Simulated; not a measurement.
Geometry (Å), basis aug-cc-pVDZ:
```xyz
17

C      2.53959    -0.15530    -0.00402
C      1.23564    -0.58956    -0.21485
C      0.04394     0.12133    -0.25764
C      0.06670     1.61331    -0.12858
C     -1.27679    -0.55566    -0.41538
C     -2.16641    -0.59885     0.84782
H      3.37128    -0.84633    -0.07127
H      2.77431     0.87786     0.22604
H      1.12618    -1.66698    -0.38035
H     -0.87124     2.06196    -0.48612
H      0.88982     2.04943    -0.71910
H      0.21880     1.99126     0.90090
H     -1.89017    -0.07730    -1.20730
H     -1.11421    -1.59052    -0.74485
H     -2.35844     0.41300     1.21686
H     -1.66189    -1.14897     1.64715
H     -3.14050    -1.07494     0.65394
```

Output of a run of the program:

```
WARN dft: RAYON_NUM_THREADS=12 ignored (pool sized by the plan → 12); use --threads N
Functional definition: HF
integrals: 1.67 GiB planned
2353 factors; integrals over basis functions are off by at most 7.7e-4 eV
1.16 GiB of device memory are held for the factors and their scratch space
mean field: 1.49 GiB planned
mean field evaluation 1: about -6350.3642 eV, gradient 3.9e1 eV
mean field evaluation 2: about -6350.3698 eV, gradient 3.9e1 eV
mean field evaluation 4: about -6355.1873 eV, gradient 5.3e0 eV
mean field evaluation 8: about -6355.2976 eV, gradient 1.2e-1 eV
mean field evaluation 16: about -6355.2848 eV, gradient 9.9e-1 eV
mean field evaluation 32: about -6349.5719 eV, gradient 9.2e0 eV
mean field evaluation 64: about -6350.1685 eV, gradient 2.9e0 eV
mean field -6355.29797676 eV, -233.5528928701 hartree, gradient 1.5e-6 eV, S^2 0.000000; 0 other end points of the search recorded, 0 dependent functions left out
6 core orbitals not correlated
reference -6355.29797676 eV, -233.5528928701 hartree; 18, 18 occupied and 213, 213 virtual orbitals, 2353 factors
densities: 11.59 GiB planned
second order -24.77427014 eV of doubles, -0.00000000 eV of singles
coupled cluster: 10.78 GiB planned
cycle   1  -25.69491806 eV  change   -9.2e-1 eV  update   1.2e-1
cycle   2  -26.30961161 eV  change   -6.1e-1 eV  update   4.1e-2
cycle   3  -26.48504046 eV  change   -1.8e-1 eV  update   3.1e-2
cycle   4  -26.52092286 eV  change   -3.6e-2 eV  update   1.1e-2
cycle   5  -26.51558169 eV  change    5.3e-3 eV  update   8.4e-3
cycle   6  -26.51368071 eV  change    1.9e-3 eV  update   6.2e-3
cycle   7  -26.51447302 eV  change   -7.9e-4 eV  update   4.2e-3
cycle   8  -26.51418388 eV  change    2.9e-4 eV  update   2.7e-3
cycle   9  -26.51386973 eV  change    3.1e-4 eV  update   1.3e-3
cycle  10  -26.51491598 eV  change   -1.0e-3 eV  update   5.7e-4
cycle  11  -26.51475245 eV  change    1.6e-4 eV  update   3.6e-4
cycle  12  -26.51461702 eV  change    1.4e-4 eV  update   2.5e-4
cycle  13  -26.51449528 eV  change    1.2e-4 eV  update   1.3e-4
cycle  14  -26.51442990 eV  change    6.5e-5 eV  update   9.1e-5
cycle  15  -26.51442546 eV  change    4.4e-6 eV  update   4.5e-5
cycle  16  -26.51444782 eV  change   -2.2e-5 eV  update   3.0e-5
cycle  17  -26.51445510 eV  change   -7.3e-6 eV  update   2.0e-5
cycle  18  -26.51445533 eV  change   -2.2e-7 eV  update   1.1e-5
cycle  19  -26.51445714 eV  change   -1.8e-6 eV  update   7.4e-6
cycle  20  -26.51445553 eV  change    1.6e-6 eV  update   3.5e-6
cycle  21  -26.51445511 eV  change    4.2e-7 eV  update   1.9e-6
cycle  22  -26.51445543 eV  change   -3.2e-7 eV  update   1.1e-6
perturbative correction -1.06694035 eV, -0.0392093348 hartree
the calculation of the forces begins
1.16 GiB of device memory are held for the factors and their scratch space
Total energy: -6382.87937254 eV, -234.5664904696 hartree
Atom 0 at     2.539586    -0.155302    -0.004021 Å, force     0.664985     0.314325     0.095634 eV/Å
Atom 1 at     1.235645    -0.589564    -0.214851 Å, force    -0.393768    -0.557088    -0.113497 eV/Å
Atom 2 at     0.043943     0.121328    -0.257639 Å, force    -0.340171     0.276775     0.086437 eV/Å
Atom 3 at     0.066700     1.613308    -0.128583 Å, force     0.026369     0.114391     0.075899 eV/Å
Atom 4 at    -1.276785    -0.555659    -0.415375 Å, force    -0.220928    -0.065145     0.031266 eV/Å
Atom 5 at    -2.166413    -0.598854     0.847821 Å, force     0.105395     0.011212    -0.093199 eV/Å
Atom 6 at     3.371279    -0.846329    -0.071273 Å, force     0.396496    -0.346713    -0.019247 eV/Å
Atom 7 at     2.774310     0.877857     0.226039 Å, force     0.124877     0.538953     0.120084 eV/Å
Atom 8 at     1.126176    -1.666978    -0.380354 Å, force    -0.047667    -0.482677    -0.079659 eV/Å
Atom 9 at    -0.871241     2.061960    -0.486117 Å, force    -0.404420     0.179167    -0.162003 eV/Å
Atom 10 at     0.889822     2.049426    -0.719098 Å, force     0.340038     0.154607    -0.267841 eV/Å
Atom 11 at     0.218800     1.991259     0.900896 Å, force     0.057016     0.080634     0.385356 eV/Å
Atom 12 at    -1.890165    -0.077303    -1.207302 Å, force    -0.186443     0.218077    -0.312403 eV/Å
Atom 13 at    -1.114206    -1.590516    -0.744849 Å, force     0.082343    -0.466080    -0.140519 eV/Å
Atom 14 at    -2.358442     0.412996     1.216862 Å, force    -0.082701     0.466785     0.155620 eV/Å
Atom 15 at    -1.661888    -1.148972     1.647148 Å, force     0.233662    -0.248500     0.347027 eV/Å
Atom 16 at    -3.140497    -1.074938     0.653939 Å, force    -0.355082    -0.188722    -0.108955 eV/Å
Dipole moment:    -0.937869    -0.013959     0.082884 e Å
```

**Question.** Write an input that produces this run.

**Answer.** This is not unique; one that fits is 
Input:
```yaml
crystal:
  periodic: [false, false, false]
  atoms:
    - {symbol: C, position_ang: [2.53958586, -0.15530217, -0.00402140]}
    - {symbol: C, position_ang: [1.23564468, -0.58956396, -0.21485079]}
    - {symbol: C, position_ang: [0.04394341, 0.12132755, -0.25763907]}
    - {symbol: C, position_ang: [0.06670004, 1.61330760, -0.12858270]}
    - {symbol: C, position_ang: [-1.27678525, -0.55565852, -0.41537526]}
    - {symbol: C, position_ang: [-2.16641315, -0.59885392, 0.84782084]}
    - {symbol: H, position_ang: [3.37127886, -0.84632942, -0.07127278]}
    - {symbol: H, position_ang: [2.77430958, 0.87785691, 0.22603921]}
    - {symbol: H, position_ang: [1.12617557, -1.66697834, -0.38035431]}
    - {symbol: H, position_ang: [-0.87124083, 2.06196026, -0.48611689]}
    - {symbol: H, position_ang: [0.88982220, 2.04942576, -0.71909753]}
    - {symbol: H, position_ang: [0.21879963, 1.99125850, 0.90089572]}
    - {symbol: H, position_ang: [-1.89016529, -0.07730280, -1.20730235]}
    - {symbol: H, position_ang: [-1.11420646, -1.59051643, -0.74484935]}
    - {symbol: H, position_ang: [-2.35844197, 0.41299606, 1.21686169]}
    - {symbol: H, position_ang: [-1.66188793, -1.14897173, 1.64714782]}
    - {symbol: H, position_ang: [-3.14049674, -1.07493837, 0.65393922]}
basis:
  gaussian:
    orbitals: aug-cc-pVDZ
total_charge: -1
magnetization: {spin_polarized: false}
correlation: {method: ccsd_t, electrons: outside_noble_gas}
output: {forces: true}
```
